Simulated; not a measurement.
The numbers below are computed, except where a source is named.
Bh3+, 104 electrons, occupied as [Rn] 5f14 6d3 6f1 (not the ground configuration).

Code: a radial shooting solver on a logarithmic mesh with Libxc functionals. Model: scalar-relativistic Kohn-Sham, r2SCAN, spin-unpolarised, spherical densities, finite nucleus; meta-GGA in the generalised Kohn-Sham scheme; Fermi nuclear charge, rms radius 5.97 fm (estimated from 0.836 A^(1/3) + 0.57 fm).

Energy parts (hartree):
| part | energy |
|---|---|
| total | -41482.2077 |
| kinetic | 52912.2474 |
| electron-nucleus | -108641.3100 |
| Hartree | 14870.6449 |
| exchange-correlation | -623.7900 |

Orbitals (lengths in bohr, moments of r in powers of bohr; r(max) is where P^2 peaks):
orbital,occ.,eigenvalue (hartree),r(max)
1s,2,-6250.039,0.005937
2s,2,-1246.874,0.03746
2p,6,-966.5161,0.03389
3s,2,-331.2620,0.1076
3p,6,-255.7218,0.1146
3d,10,-205.1279,0.09472
4s,2,-93.19573,0.2385
4p,6,-68.64779,0.2629
4d,10,-49.28074,0.2655
4f,14,-30.64055,0.2254
5s,2,-23.85249,0.4802
5p,6,-15.86712,0.5435
5d,10,-8.97688,0.6001
5f,14,-2.63116,0.6844
6s,2,-4.91593,0.9773
6p,6,-2.89557,1.184
6d,3,-1.28579,1.558
6f,1,-0.43584,3.544
7s,0,-1.23763,2.220
7p,0,-0.82987,2.909
7d,0,-0.50193,4.223
7f,0,-0.24477,7.706

The highest occupied level is 6f at -11.860 eV. The configuration is held as typed, so some empty levels lie below it. Summed over all electrons, <r^2> = 65.80 bohr^2, which gives a Langevin (diamagnetic) susceptibility term of -52.1 x 10^-6 cm^3/mol.

Timing: the run behind this took 0.24 s (wall time) on one thread of Arm Neoverse N1. The host was shared with other jobs, which can slow a run.
